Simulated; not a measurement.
Strength of the Sn–H bond: CH6O2Sn → CH5O2Sn + H

Species: CH6O2Sn `C[O][SnH2][OH]`, singlet; CH5O2Sn `C[O][SnH][OH]`, doublet; H atom, doublet. 

Shapes, held fixed at every level: PBE0-D4/def2-TZVP. Flexible molecules stand in one conformer, not always the lowest. Programs: an electronic-structure code. Electronic energies: no zero-point or thermal term.

(1) Estimate ΔE of this reaction.

Results:

(1) The highest level, CCSD(T)/def2-TZVPP, gives ΔE = +319.9 kJ/mol; the levels span +251.2 to +319.9. The column of differences is taken from that level and isn't an error. Hartree–Fock misses the correlation of the pair that is broken and comes out low. No measured value is set beside it here. Open shells run unrestricted unless RO is named. For atoms past krypton def2 sets carry core potentials with scalar relativity. Correlated rows may include outer-core shells of Sn, which these sets cover unevenly. Core time is wall time times threads, on shared x86 and Arm servers, and rough.

| level | kind | ΔE (kJ/mol) | less CCSD(T)/def2-TZVPP | core time (sum over the molecules) |
| --- | --- | --- | --- | --- |
| HF/def2-TZVPP | Hartree–Fock | +251.2 | -68.7 | – |
| r2SCAN-D4/def2-TZVPP | meta-GGA | +293.9 | -26.0 | 26 s |
| B3LYP-D4/def2-TZVPP | global hybrid | +300.4 | -19.5 | 23 s |
| wB97M-V/def2-TZVPP | range-separated hybrid | +313.8 | -6.1 | 60 s |
| B2PLYP/def2-TZVPP | double hybrid | +305.2 | -14.7 | 35 s |
| MP2/def2-TZVPP | perturbation theory | +310.1 | -9.8 | – |
| CCSD(T)/def2-TZVPP | coupled cluster or CI | +319.9 | 0.0 | 31 s |

Time and hardware: 16 timed runs behind this (inputs of 9 to 11 atoms) took 3.1 s to 7 min of wall time each (median 6.8 s), on 2 to 4 threads of AMD EPYC 7R13 or Intel Xeon Platinum 8488C (where recorded), plus one NVIDIA H100 GPU for 2 of the runs. Some hosts and some GPUs were shared with other jobs. The program was a development build.
